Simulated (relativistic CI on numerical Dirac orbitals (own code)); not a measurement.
Hs¹⁰⁵⁺: sensitivity of the levels to the model

Base calculation: Dirac-Coulomb-Breit CI, KLI orbitals optimised for each configuration, model QED (radiative potential, 1s self-energy scaled to tabulated hydrogen-like ionisation energies), unscaled Slater integrals.

Configuration list (outside the closed core 1s2): 2s, 2p, 3s, 3p, 3d, 4s, 4p, 4d, 4f, 5s, 5p, 5d, 5f, 5g. Levels of other configurations are missing.

The lowest level and the first level of each name with at least 55 % of one term (blank where a level has no safe partner in the second run):

```
    Level  Base (eV)  Shift (eV)
 2s ²S1/2        0.0         0.0
2p ²P°1/2      328.7        +1.1
2p ²P°3/2     9877.5        +0.6
 3s ²S1/2    28805.4        -0.7
3p ²P°1/2    28881.2        -0.4
3p ²P°3/2    31738.3        -0.5
 3d ²D3/2    31744.1        -1.0
 3d ²D5/2    32375.3        -1.0
 4s ²S1/2    38398.4        -0.9
4p ²P°1/2    38426.9        -0.7
4p ²P°3/2    39609.4        -0.8
 4d ²D3/2    39612.3        -1.0
4f ²F°5/2    39881.4        -1.0
 4d ²D5/2    39882.0        -1.0
```

At this charge energies of transitions that change n are usually good to better than 1 %, and those within a shell (Δn = 0) to a few per cent.

Question: One thing was changed in a second run, which moved the levels as shown. Which?
A. configuration mixing switched off
B. one mean potential for all configurations
C. P86 correlation estimate
D. QED terms removed
E. Breit term removed

Answer: B. One mean potential for all configurations. One potential for all configurations removes the relaxation of the orbitals, which moves whole configurations and changes the integrals a little.

Of two timed runs behind this, the shorter took 0.96 s of wall time and the longer 1.1 s, on one thread (processor not recorded).
